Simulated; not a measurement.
Mg4+, 8 electrons, occupied as [He] 2s2 2p3.5 3p0.5 (fractional occupations, a model configuration).

Calculated with a radial shooting solver on a logarithmic mesh with Libxc functionals: scalar-relativistic Kohn-Sham, PBE, spin-polarised, spherical densities, finite nucleus; open shells are filled with parallel spins first; Fermi nuclear charge, rms radius 3.057 fm.

Energy parts (hartree):
total: -190.83664
kinetic: 191.20583
electron-nucleus: -430.91685
Hartree: 62.64880
exchange-correlation: -13.77443

Orbitals (lengths in bohr, moments of r in powers of bohr; r(max) is where P^2 peaks; r(90%) holds 90 % of the orbital's charge):
orbital  occ.  eigenvalue (hartree)     <r^4>  r(90%)   r(max)    <r^2>
1s up       1             -50.50334  0.001369   0.233  0.08509  0.02298
1s down     1             -50.35954  0.001352   0.233  0.08499  0.02284
2s up       1              -6.35383    0.4083   0.992   0.5213   0.4791
2s down     1              -6.04556    0.4377    1.01   0.5262   0.4945
2p up       3              -5.21534    0.3797   0.970   0.4412   0.4270
2p down   0.5              -4.87881    0.4238   0.997   0.4483   0.4489
3s up       0              -1.85022     22.07    2.69    1.662    3.831
3p up     0.5              -1.57457     28.47    2.87    1.736    4.287
3d up       0              -1.22022     35.42    3.06    1.666    4.569

The highest occupied level is 3p up at -42.846 eV. The configuration is held as typed, so some empty levels lie below it. Summed over all electrons, <r^2> = 4.669 bohr^2, which gives a Langevin (diamagnetic) susceptibility term of -3.7 x 10^-6 cm^3/mol.

Cost: the run behind this took 0.11 s of wall time on one thread (processor not recorded).
